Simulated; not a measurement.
Species: Rn III. Configuration: [Hg] 6p2 7s2 (not the ground configuration).

Method: Dirac Kohn-Sham, BLYP, spin-unpolarised, spherical densities, finite nucleus; open shells are shared between the two j in proportion to 2j + 1; Fermi nuclear charge, rms radius 5.6915 fm; computed with a radial shooting solver on a logarithmic mesh with Libxc functionals.

Energy parts (eV):
part                       energy
total                  -642484.61
kinetic                 761109.75
electron-nucleus      -1634400.32
Hartree                 242354.59
exchange-correlation    -11548.63

Orbitals (lengths in bohr, moments of r in powers of bohr; <r^-3> diverges for s and p1/2):
orbital      occ.  eigenvalue (eV)   <1/r>  <r^-3>
1s1/2           2        -98392.66   109.2       -
2s1/2           2        -17924.57   27.24       -
2p1/2           2        -17257.42   27.21       -
2p3/2           4        -14506.23   21.08   27710
3s1/2           2        -4416.519   9.968       -
3p1/2           2        -4111.463   9.883       -
3p3/2           4        -3489.253   8.274    6675
3d3/2           4        -2990.117   8.176    1179
3d5/2           6        -2859.824   7.830   940.7
4s1/2           2        -1073.926   4.253       -
4p1/2           2        -939.0473   4.145       -
4p3/2           4        -782.6105   3.590    1690
4d3/2           4        -563.3693   3.401   274.7
4d5/2           6        -534.2218   3.279   213.8
4f5/2           6        -248.0040   2.975   49.67
4f7/2           8        -240.9593   2.929   46.85
5s1/2           2        -228.7661   1.823       -
5p1/2           2        -179.7768   1.707       -
5p3/2           4        -146.9591   1.504   351.3
5d3/2           4         -76.4586   1.256   43.13
5d5/2           6         -71.9748   1.212   32.99
6s1/2           2         -47.0153  0.7419       -
6p1/2    0.666667         -34.1586  0.6496       -
6p3/2     1.33333         -29.1666  0.5782   53.03
7s1/2           2         -14.5065  0.3267       -

The highest occupied level is 7s1/2 at -14.506 eV. Summed over all electrons, <r^2> = 76.98 bohr^2, which gives a Langevin (diamagnetic) susceptibility term of -61 x 10^-6 cm^3/mol. The electron density at the nucleus is 3.762e+06 e/bohr^3. The density falls to 0.001 e/bohr^3 at r = 5.17 bohr.

Time and hardware: the run behind this needed 0.24 s of wall time on one thread of Arm Neoverse N1. The host was shared, so the time is rough.
